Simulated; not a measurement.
Gas-phase electronic energies from the program, PBE0-D4/def2-TZVP geometries. CBS: MP2 limit from def2 TZ/QZ plus the TZ coupled-cluster correction, frozen cores. DFT in def2-TZVPP. Elements past krypton have def2 core potentials. For Ge, Sb, Se outer-core shells are correlated without core-valence functions, which leaves a few kJ/mol of doubt a bond. Scalar relativity is left out up to krypton. Each species was taken in one conformer, which may not be the lowest.

`[GeH3][SbH2]` + `O=C[SeH]` → `O=C[Se][GeH3]` + `[SbH3]`  (cleavage of the Ge–Sb bond)

```csv
level,ΔE (kcal/mol)
PBE0-D4,-3.3
ωB97X-V,-4.5
ωB97M-V,-4.4
PBE,-2.5
HF/def2-TZVPP,-4.8
HF/CBS(def2),-4.5
MP2/CBS(def2),-3.9
CCSD/CBS(def2),-3.7
```

Q: What does CCSD(T)/CBS give? (Estimate.)

A: Computed: -3.9 kcal/mol. The listed levels differ from it by 0.6, -0.6, -0.5, 1.4, -0.9, -0.6, 0.0, 0.2 kcal/mol.

Largest T1 diagnostic among the species: 0.015.

The D4 term adds −0.8 kcal/mol with B3LYP and −0.4 kcal/mol with PBE0; it sums over pairs of atoms, weighted by their polarisabilities, and B3LYP, whose exchange is more repulsive, gets the larger term.

B3LYP here is the variant with VWN-RPA as its local correlation; programs differ in this.

CCSD(T)/CBS has its own doubt, a few kJ/mol and more with outer-core shells, so smaller differences from it don't rank the levels.

Wall times of runs on species here (4 to 8 atoms): PBE0-D4/def2-TZVPP single point (4 runs), 0.35 to 3.3 s each on 2 to 4 threads; PBE0-D4/def2-TZVP vibrational analysis (3 runs), 3.5 to 70 s each on 2 threads. They ran on Arm Neoverse N1 or Arm Neoverse V2 (where recorded). Some hosts were shared with other jobs. The program was a development build.
